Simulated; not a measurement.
`[CH3][AlH][OH]` + ethane → `C[CH2][AlH][CH3]` + H₂O at 700 K and 1 bar (formal exchange of groups at the Al–O bond).

Isolated molecules relaxed with PBE0-D4/def2-TZVP; ΔE leaves out vibrations. CCSD(T)/CBS is the MP2 limit (def2-TZVPP, def2-QZVPP) plus CCSD(T) − MP2 in def2-TZVPP, frozen cores. This one scheme is used for every species. Each species was taken in one conformer, which may not be the lowest.

| species | CCSD(T)/CBS energy (Eh) | H − E (kJ/mol) | S (J/(mol·K)) |
| --- | --- | --- | --- |
| `[CH3][AlH][OH]` | -358.31021 | 207.1 | 395.2 |
| `CC` | -79.71954 | 238.1 | 289.3 |
| `C[CH2][AlH][CH3]` | -361.58986 | 364.0 | 487.4 |
| H₂O | -76.37941 | 80.5 | 218.4 |

H − E and S are ideal-gas, rigid-rotor, harmonic terms from PBE0-D4/def2-TZVP, for one conformer and one mirror image of each species. 1 Eh = 2625.50 kJ/mol, R = 8.31446 J/(mol·K).

**Question.** By hand: ΔE, ΔH, ΔS and ΔG.

**Answer.** ΔE = (-361.58986) + (-76.37941) − (-358.31021) − (-79.71954) = 0.06048 Eh = 158.8 kJ/mol. Δ(H − E) = 364.0 + 80.5 − 207.1 − 238.1 = -0.7, so ΔH = 158.1 kJ/mol. ΔS = 487.4 + 218.4 − 395.2 − 289.3 = 21.3 J/(mol·K). ΔG = 158.1 − 700 × (21.3)/1000 = 143.2 kJ/mol.

**Question.** By hand: the equilibrium constant, and the temperature at which ΔG would vanish if ΔH and ΔS stayed fixed.

**Answer.** log₁₀ K = −ΔG/(RT ln 10) = -10.7. ΔG = 0 at ΔH/ΔS = 7423 K, far beyond where these terms or the molecules hold.

ΔH outweighs TΔS. A doubt of 5 kJ/mol in ΔE shifts log₁₀ K by 0.4 here. Other conformers and mirror images would add mixing entropy, several J/(mol·K) or more a flexible species. Modes under 60 cm⁻¹, often nearly free rotors, make the harmonic entropy too high. These are equilibria of isolated gas molecules and say nothing of rates. Largest T1 diagnostic: 0.011 (customary marks: 0.02 for closed shells, 0.045 for open ones).

Wall-clock times of runs on species here (3 to 13 atoms): PBE0-D4/def2-TZVPP single point (4 runs), 0.2 to 3.4 s each on 2 to 4 threads; MP2/def2-QZVPP single point (2 runs), 16 to 18 s each on 2 to 4 threads; CCSD(T)/def2-TZVPP single point (4 runs), 0.3 to 52 s each on 2 to 4 threads; CCSD(T)/def2-QZVPP single point (2 runs), 1.4 s to 4.8 min each on 2 threads. The processor was Intel Xeon at 2.8 GHz (where recorded). Some hosts were shared, and the program was a development build.
